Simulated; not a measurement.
Coulomb parameter of the 5f shell of the curium ion Cm2+ in the model configuration [Rn] 5f6 6d2, as a second difference U = [E(n + 1) + E(n - 1) - 2 E(n)] / (1)^2 with all orbitals relaxed. "Bare": the charge of the atom changes with n. "Screened": the 6d shell takes up the change at fixed total charge, which measures U(5f,5f) + U(6d,6d) - 2 U(5f,6d). Calculated with a radial shooting solver on a logarithmic mesh with Libxc functionals: Dirac Kohn-Sham, LDA (Slater exchange, Perdew-Wang correlation), spin-unpolarised, spherical densities, finite nucleus; open shells are shared between the two j in proportion to 2j + 1; Fermi nuclear charge, rms radius 5.8153 fm.

start: configuration [Rn] 5f6 6d2; E - E(n) (eV) 0.000
bare +1: configuration [Rn] 5f7 6d2; E - E(n) (eV) -18.175
bare -1: configuration [Rn] 5f5 6d2; E - E(n) (eV) 31.821
screened +1: configuration [Rn] 5f7 6d1; E - E(n) (eV) -7.210
screened -1: configuration [Rn] 5f5 6d3; E - E(n) (eV) 10.008

U(bare) = 13.646 eV, U(screened by 6d) = 2.797 eV.

Time and hardware: 5 timed runs behind this needed 0.29 to 0.34 s of wall time each (median 0.31 s), on one thread (processor not recorded).
